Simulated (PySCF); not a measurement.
C$_{4}$H$_{8}$NO, doublet, geometry from GFN2-xTB. Base run: DF-PBE0/6-311++G** run with PySCF.

PySCF was given this input:
```python
from pyscf import gto, scf, dft
import numpy

mol = gto.Mole()
mol.atom = '''
    C     1.65976568   -0.94200713   -0.15316346
    C     0.79434405    0.14846511    0.13409617
    O     1.20802231    1.20512703    0.61524242
    N    -0.55375410   -0.02185898   -0.12037189
    C    -1.46771921    1.00555948    0.30337301
    C    -1.12854011   -1.21496915   -0.68598781
    H     1.31825804   -1.92677478   -0.40461224
    H     2.71033890   -0.79143733    0.01272719
    H    -2.06699405    1.35635046   -0.54033177
    H    -2.13777724    0.63240220    1.08330828
    H    -0.87815217    1.83123658    0.69893060
    H    -0.57182946   -1.53955070   -1.56552403
    H    -1.15861846   -2.03536458    0.03950843
    H    -2.15022780   -0.99715512   -0.99325006
'''
mol.basis = '6-311++g**'
mol.spin = 1
mol.verbose = 4
mol.build()
print('smallest overlap eigenvalue', numpy.linalg.eigvalsh(mol.intor('int1e_ovlp'))[0])

mf = dft.UKS(mol)
mf.xc = 'pbe0'
mf = mf.density_fit(auxbasis='def2-universal-jkfit')
mf.kernel()
```

Each row names what was changed in the base input. The threshold rows call `scf.addons.remove_linear_dep_(mf, threshold=t, lindep=t)`, with both arguments set to the value shown.

```csv
change,ΔE vs base (mEh),basis functions,orbitals kept,dipole (D),SCF cycles,outcome
base,0.000,188,188,4.05,15,converged
remove_linear_dep_ threshold = 1e-8,0.000,188,188,4.05,15,converged
remove_linear_dep_ threshold = 1e-2,-,188,-,-,50,not converged
remove_linear_dep_ threshold = 1e-6,0.000,188,188,4.05,15,converged
remove_linear_dep_ threshold = 1e-4,0.023,188,187,4.05,15,converged
remove_linear_dep_ threshold = 1e-5,0.000,188,188,4.05,15,converged
cart = on,-2.455,194,194,4.05,15,converged
remove_linear_dep_ threshold = 1e-3,-,188,-,-,50,not converged
```

Open shells are given as the SCF converged; they aren't shown to be the lowest states, and a large step between rows can be another state.
